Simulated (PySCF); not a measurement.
## Two-component Hartree-Fock for At(80+) (astatine, charge +80)

Start: [He] 2s2 2p1; 2p1/2 filled at m_j = +1/2. Calculated with PySCF 2.14 in an even-tempered Gaussian basis (16 s from 74 bohr⁻², ratio 2.4; 13 p from 97 bohr⁻², ratio 2.4; 5 d from 310 bohr⁻², ratio 2.6; 4 f from 460 bohr⁻², ratio 2.6): generalised Hartree-Fock with the X2C-1e Hamiltonian and a Gaussian nucleus; one run each with spin-orbit coupling (SO) switched off, then screened by Boettger's factors.

```csv
spinor shell,electrons,"ε, spin-free (eV)","ε, screened SO (eV)",weight of nominal j (screened SO),"rms radius, screened SO (bohr)"
1s1/2,2,-106540.8,-106475.8,1.000,0.0171
2s1/2,2,-26395.5,-26375.3,1.000,0.0670
2p1/2,1,-24067.8,-26119.3,1.000,0.0559
```

```tsv
quantity	spin-free	screened SO
E (hartree)	-10890.80538	-10966.19065
M_J	1/2	1/2
⟨J²⟩	0.750	0.750
⟨L²⟩	2.000	2.000
⟨S²⟩	0.750	0.750
```

Each row is a mean over spinors that exchange with the open shell spreads, by up to 24.629 eV (2s1/2).

Breit and QED terms are absent; they matter most for the inner s and p1/2 levels.

Densities and radii are taken from the X2C orbitals without a picture-change correction, which distorts them close to the nucleus.

Without spin-orbit coupling the j labels of p, d and f shells carry no meaning; the spin-free column gives the mean over the occupied spinors of each nl shell.
